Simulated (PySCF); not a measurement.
4-ethyl-1,3-dioxolan-2-one, C5H8O3.
Z-matrix (Å and degrees, PBE0-D3(BJ)/def2-SVP geometry), rows numbered from 1:
```
C 
C   1  1.5184
C   2  1.5176  1  113.26
C   3  1.5315  2  114.04  1   172.59
O   4  1.4135  3  103.10  2   -96.88
C   5  1.3491  4  109.98  3   -18.39
O   6  1.1856  5  125.06  4  -173.06
O   6  1.3485  5  109.79  4     6.92
H   1  1.0994  2  110.70  3   -59.22
H   1  1.1016  2  111.25  3    60.49
H   1  1.0994  2  111.14  3  -179.46
H   2  1.1042  1  110.54  3   121.63
H   2  1.1037  1  110.69  3  -120.89
H   3  1.1007  2  110.48  1   -59.96
H   4  1.1021  3  112.72  2   145.21
H   4  1.0989  3  112.96  2    20.99
```

NICS = −σ at a ghost point: NICS(0) at the centroid of the ring atoms, NICS(1) 1 Å to either side along the normal of their mean plane, zz for the tensor component along that normal. Level: GIAO HF/pcSseg-1 (PySCF, non-relativistic, gas phase) on the PBE0-D3(BJ)/def2-SVP geometry, one conformer.

Ring bond lengths (Å): C3–C4 1.532, C4–O5 1.413, O5–C6 1.349, C6–O8 1.348, O8–C3 1.426.

**Question.** What do the NICS probes read (ppm)?

**Answer.** 
| ring | type | NICS(0) | NICS(1), two faces | NICS(1)zz, two faces | rms pucker (Å) | centre to ring atoms, mean (Å) |
| --- | --- | --- | --- | --- | --- | --- |
| C3–C4–O5–C6–O8 | 5-membered ring with 2 O; formal bonds all single | -8.1 | -2.9 / -3.5 | -6.1 / -5.5 | 0.10 | 1.20 |

**Question.** What do they say, and how far can they be read as aromaticity?

**Answer.** 
- C3–C4–O5–C6–O8: mean NICS(1)zz -5.8 ppm, shielded. C3, C4 have four or more neighbours, and the NICS criterion for π rings isn't applied.

**Question.** At the second NICS(1) probe listed for ring C3–C4–O5–C6–O8, 1 Å off the ring, how large is the induced field along the normal in 1 T applied along it?

**Answer.** NICSzz × B0 = -5.5 ppm × 1 T = -6 μT, against the applied field.

**Question.** How shielded are the nuclei of the rings and their hydrogens (means over atoms taken as equivalent)?

**Answer.** 
```tsv
atoms	environment	σ isotropic (ppm)
C3	sp3 carbon bound to oxygen	122.8
C4	sp3 carbon bound to oxygen	128.2
O5	oxygen singly bound to a carbonyl carbon	218.5
C6	carbonate carbon	33.4
O8	oxygen singly bound to a carbonyl carbon	199.2
H14	methine hydrogen	27.98
H15	methylene hydrogen	27.70
H16	methylene hydrogen	28.08
```

**Question.** How do the values depend on the level or the medium?

**Answer.** 
| level | NICS(0), C3–C4–O5–C6–O8 | mean NICS(1)zz, C3–C4–O5–C6–O8 |
| --- | --- | --- |
| HF/pcSseg-1, gas | -8.1 | -5.8 |
| PBE0/pcSseg-1, gas | -8.0 | -5.3 |
| PBE0/pcSseg-1, IEF-PCM methanol | -7.9 | -5.1 |
| PBE0/pcSseg-1, IEF-PCM tetrahydrofuran | -7.9 | -5.2 |

The geometry is the same throughout; the continuum's cavity takes Bondi-type radii × 1.2.

Wall time of the runs with 16 atoms in the input: HF/pcSseg-1 NMR shielding, 9.9 s; PBE0/pcSseg-1 NMR shielding (3 runs), 22 to 70 s each. They ran on one thread (processor not recorded). This isn't a like-for-like benchmark.
